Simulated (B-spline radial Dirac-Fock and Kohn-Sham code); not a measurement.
# Scattering functions of Pa¹¹⁺

System: protactinium as Pa¹¹⁺, configuration [Xe] 4f14 5d10 6s2.

Model: configuration-average Dirac-Fock orbitals. Program: a radial atomic solver. f₀ is the Fourier transform of the spherical electron density, S the Waller-Hartree incoherent function, and s = sin θ/λ. The electron scattering factor follows from the Mott-Bethe formula f_e = 0.023934 Å⁻¹·(Z − f₀)/s².

```csv
s (Å⁻¹),f₀,S,f_e (Å)
0,80.000,0.000,–
0.08,78.935,1.061,45.119
0.1,78.352,1.614,30.271
0.12,77.654,2.251,22.181
0.15,76.412,3.325,15.518
0.18,74.962,4.489,11.848
0.21,73.339,5.694,9.585
0.26,70.351,7.710,7.311
0.31,67.146,9.677,5.941
0.38,62.559,12.352,4.714
0.46,57.501,15.354,3.789
0.55,52.325,18.646,3.060
0.67,46.434,22.785,2.376
0.81,40.873,27.234,1.829
0.98,35.497,32.041,1.383
1.18,30.376,36.672,1.042
1.43,25.155,41.261,0.771
1.73,20.385,45.879,0.565
2.1,16.574,50.814,0.404
2.54,13.994,55.800,0.286
3.07,11.882,60.448,0.201
3.72,9.544,64.408,0.141
4.5,7.255,67.663,0.099
```

f₀ starts at the number of electrons, 80, and has fallen to half at s ≈ 0.84 Å⁻¹. The sum of ⟨r²⟩ over the electrons is 22.97 bohr². For an ion f_e diverges as s goes to zero, because of the net charge.

Values without a named source are computed, but for edge energies of neutral atoms, which are taken from tables.
